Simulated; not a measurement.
Species: P+. Configuration: [Ne] 3p4 (not the ground configuration).

All-electron calculation, scalar-relativistic Kohn-Sham, PBEsol, spin-polarised, spherical densities, point nucleus; open shells are filled with parallel spins first. Program: a radial shooting solver on a logarithmic mesh with Libxc functionals.

Energy parts (eV):
total: -9260.690
kinetic: 9288.564
electron-nucleus: -21943.040
Hartree: 3994.140
exchange-correlation: -600.353

Orbitals (lengths in bohr, moments of r in powers of bohr; r(90%) holds 90 % of the orbital's charge):
\begin{tabular}{lrrrr}
orbital & occ. & eigenvalue (eV) & <r^2> & r(90%) \\ \hline
1s up & 1 & -2093.941 & 0.01448 & 0.185 \\
1s down & 1 & -2093.668 & 0.01448 & 0.185 \\
2s up & 1 & -187.0247 & 0.3226 & 0.817 \\
2s down & 1 & -186.7261 & 0.3220 & 0.816 \\
2p up & 3 & -137.8214 & 0.2954 & 0.811 \\
2p down & 3 & -137.4221 & 0.2946 & 0.810 \\
3s up & 0 & -25.4536 & 3.683 & 2.68 \\
3s down & 0 & -23.1382 & 3.774 & 2.73 \\
3p up & 3 & -16.1516 & 4.964 & 3.16 \\
3p down & 1 & -14.0038 & 5.306 & 3.29 \\
3d up & 0 & -4.9138 & 12.76 & 5.28 \\
\end{tabular}

The highest occupied level is 3p down at -14.004 eV. The configuration is held as typed, so some empty levels lie below it. Summed over all electrons, <r^2> = 22.64 bohr^2, which gives a Langevin (diamagnetic) susceptibility term of -17.9 x 10^-6 cm^3/mol. Spin moment in Bohr magnetons: 2.

Run time: the calculation behind this took 0.11 s of wall time on one thread (processor not recorded).
